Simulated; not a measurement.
The numbers below are computed, except where a source is named.
All-electron atom: Ac87+ in 1s1 6s1 (not the ground configuration). Level of theory: scalar-relativistic Kohn-Sham, r2SCAN, spin-polarised, spherical densities, finite nucleus; open shells are filled with parallel spins first (spin-orbit coupling, left out, can overturn this in heavy ions); meta-GGA in the generalised Kohn-Sham scheme; Fermi nuclear charge, rms radius 5.6697 fm (a radial shooting solver on a logarithmic mesh with Libxc functionals).

Unscreened Slater integrals over Kohn-Sham orbitals (cm^-1). They are taken over the spin-up orbitals.

F0(6s,6s): 344190
F0(6s,1s): 557960
G0(6s,1s): 14730
F0(1s,1s): 1.4828e+07

Timing: the run behind this took 0.02 s of wall time on one thread (processor not recorded).
